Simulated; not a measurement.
Saddle point of CH4F2OSi, singlet (CH₄F₂OSi ([CH3][O][SiH]([F])[F]) → SiH₂F₂ ([F][SiH2][F]) + CH₂O ([CH2][O]); bonds formed: Si1–H4; bonds broken: Si1–O2, C3–H4), PBE0-D4/def2-TZVP structure:

```xyz
9
angstrom
Si -0.8676 0.1648 0.4327
O 0.3105 0.7920 -1.1057
C 1.1037 -0.0839 -0.6536
H 0.5325 -0.4854 0.7545
F -1.7050 -0.6758 -0.6185
F -1.5129 -0.3992 1.7939
H -0.9912 1.6084 0.6222
H 2.0717 0.2044 -0.2139
H 1.0584 -1.1253 -1.0116
```

Energies are electronic, without zero-point energy. Barriers and step energies count from the start structure reached by relaxing down the imaginary mode; all methods use the PBE0-D4 structures, on which another method's saddle can fall below an end. Computed with an electronic-structure code (basis: def2-TZVPP, with def2-QZVPP for the basis limit); correlated methods freeze the cores. B3LYP uses VWN-RPA correlation. Extrapolation: Hartree–Fock as exp(−7.88 √X), correlation as X^−2.97.

| method | barrier (kJ/mol) | step energy (kJ/mol) |
| --- | --- | --- |
| SPW92 | 293.3 | 232.2 |
| PBE-D4 | 294.9 | 199.2 |
| BLYP-D4 | ? | 186.2 |
| r2SCAN-D4 | 314.2 | 214.8 |
| B97M-V | 322.8 | 209.9 |
| PBE0-D4 | 320.6 | 215.6 |
| B3LYP-D4 | 330.3 | 201.8 |
| r2SCAN0-D4 | 332.1 | 225.5 |
| BHLYP-D4 | ? | 217.0 |
| CAM-B3LYP-D4 | 342.8 | 212.2 |
| wB97X-V | 334.6 | 210.1 |
| wB97M-V | 329.8 | 208.2 |
| B2PLYP | 336.5 | 203.6 |
| PBE-QIDH | 339.1 | 223.1 |
| RPA on PBE | 331.4 | 190.9 |
| HF | ? | 206.0 |
| MP2 | 345.7 | 212.9 |
| CCSD | 350.5 | 208.2 |
| CCSD(T) | 339.4 | 204.6 |

**Question.** Fill in the withheld barriers. (Judge from chemistry; the value comes from the calculation.)

**Answer.** The calculation gives: BHLYP-D4 355.9; BLYP-D4 310.3; HF 382.6 kJ/mol. Each is the energy of the saddle less that of the start structure, by the same method.

For comparison, the barrier by CCSD(T) at an estimated basis limit (MP2 extrapolated from triple and quadruple zeta, plus CCSD(T) − MP2 in triple zeta) is 340.7 kJ/mol.

The T1 diagnostic stays at or below 0.017.

Labels in which every atom is bracketed show which atoms are joined, not bond orders.

For scale, one of the runs: CCSD(T)/def2-TZVPP, 222 basis functions, launched by `dft run in.yaml --threads 4 --pin off --events-out ev --progress --plain --max-ram 9574MiB`. The run took 2.1 min on 4 CPU threads of an Arm Neoverse V1 (shared host), with 3.7 GiB of host memory at its peak.
